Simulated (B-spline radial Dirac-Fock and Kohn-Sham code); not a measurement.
Z = 96 (curium), transition energy 2000 keV. Method: a Dirac-Hartree-Slater potential of the neutral atom with a Latter tail (no hole, which puts coefficients of high multipoles low close above an edge), finite nucleus with surface currents. Computed with a B-spline atomic structure program. Subshells that would emit electrons below 1 keV are left out, and so is internal pair formation.

Q: A pure transition shows α(K) = 0.00113, L1/L2 = 11.5 and L1/L3 = 29.0. What is its multipolarity?
A. E4
B. E1
C. E3
D. M3
E. M2
F. M4
G. E2
H. M1

A: B. For comparison, α(K), L1/L2, L1/L3 are E2 0.00304, 4.92, 40.6; E3 0.00609, 2.96, 43.0; E4 0.0103, 2.16, 38.5; M1 0.00668, 7.92, 202; M2 0.0159, 6.86, 172; M3 0.0247, 5.51, 74.8; M4 0.0357, 4.54, 33.9.
